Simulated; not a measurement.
Reactions of BClH$_{3}$Sb, SMILES `Cl[BH][SbH2]`.

Computed with an electronic-structure code on PBE0-D4/def2-TZVP structures; ΔE is electronic, products minus reactants. CCSD(T)/CBS is the MP2 limit (def2-TZVPP, def2-QZVPP) plus CCSD(T) − MP2 in def2-TZVPP, frozen cores. This one scheme is used for every species. Functionals use def2-TZVPP. B3LYP here is the variant with VWN-RPA as its local correlation; programs differ in this. def2 core potentials past Kr. For Sb, Se outer-core shells are correlated without core-valence functions, which leaves a few kJ/mol of doubt a bond. Scalar relativity is left out up to krypton. One conformer a species, not always the lowest. Close contacts that the SMILES don't draw, and that count in the energies: Cl···Al 2.55 Å in `[CH3][Al]([CH3])[O]BCl`.

```csv
reaction,CCSD(T)/CBS(def2) (kcal/mol)
`Cl[BH][SbH2]` + `C=N` → `C=[N][SbH2]` + `BCl`,7.0
`Cl[BH][SbH2]` + `[CH3][Al]([CH3])[OH]` → `[CH3][Al]([CH3])[O]BCl` + `[SbH3]`,-37.2
`Cl[BH][SbH2]` + `OCC(F)(F)F` → `FC(F)(F)COBCl` + `[SbH3]`,?
`Cl[BH][SbH2]` + `C=C=N` → `C=C=[N][SbH2]` + `BCl`,0.7
`Cl[BH][SbH2]` + H₂Se → `ClB[SeH]` + `[SbH3]`,-16.5
`Cl[BH][SbH2]` + `NC=O` → `O=C[NH][SbH2]` + `BCl`,2.2
`Cl[BH][SbH2]` + `[SiH3][SeH]` → `[SiH3][Se]BCl` + `[SbH3]`,-16.1
`Cl[BH][SbH2]` + HCl → `[Cl][SbH2]` + `BCl`,?
```

Question: Fill in the missing values. (Estimate.)

Answer: Computed: `Cl[BH][SbH2]` + `OCC(F)(F)F` → `FC(F)(F)COBCl` + `[SbH3]`: -29.9 kcal/mol; `Cl[BH][SbH2]` + HCl → `[Cl][SbH2]` + `BCl`: -11.9 kcal/mol.

Largest T1 diagnostic: 0.017, for `O=C[NH][SbH2]`.

Wall times of runs on species here (2 to 13 atoms): PBE0-D4/def2-TZVPP single point (19 runs), 0.2 to 6.5 s each on 2 to 4 threads, plus one NVIDIA H100 GPU for 2 of the runs; PBE0-D4/def2-TZVP vibrational analysis (16 runs), 1.5 s to 4.7 min each on 2 to 4 threads. They ran on various AMD EPYC, Arm Neoverse and Intel Xeon processors (where recorded). Some hosts and some GPUs were shared, and the program was a development build.
